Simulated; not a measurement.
The structure below was handed to an optimiser as a first guess. Ge(O)H2, start shape: T-shaped, trans H/O.

```xyz
4

Ge    -0.3846     0.0000    -0.0418
O     -0.3846     0.0000     1.6637
H     -0.3846     0.0000    -1.5801
H      1.1538     0.0000    -0.0418
```
Charge 0, spin multiplicity 1.

Q: Where does a relaxation with PBE/def2-TZVP, restricted as run take it?

A: After 7 energy evaluations the energy has fallen by 37.6 kcal/mol and the intended bonds are there, in a shape that is trigonal planar. The end point (C2v): minimum.

Final distances Ge1–O2 1.654 Å, Ge1–H3 1.556 Å, Ge1–H4 1.556 Å; angles at Ge1 113, 123, 123°.

Bonds are judged by distance (1.2 times the sum of covalent radii, 1.32 for bridging hydrogen, 1.5 where pieces are held stiffly; atoms across a flat four-ring of two O, N, S or halogen bridges, and doubly bridged s-block atoms, are not joined).
